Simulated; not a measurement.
CH₃B₂FO (`BB1OC1F`). Charge 0, multiplicity 1.

```xyz
8

B     1.3184   -1.0200   -0.2873
B    -0.0700   -0.2294    0.0851
O    -1.2265   -0.2761    0.7894
C    -1.0495    0.9410    0.0758
F    -0.8435    2.0057    0.8861
H     1.3791   -1.7479   -1.2338
H     2.3220   -0.8297    0.3326
H    -1.8301    1.1564   -0.6480
```

Give the diagnostics of a CCSD(T)/def2-TZVPP run (frozen core). (Estimate.)

The program gave: T1 = 0.0162, largest single amplitude 0.035, largest double 0.023, (T) share of the correlation energy 3.7 %, 12 CCSD cycles. The RHF solution is stable towards an unrestricted one. T1 lies under the customary mark of 0.02 for closed shells.
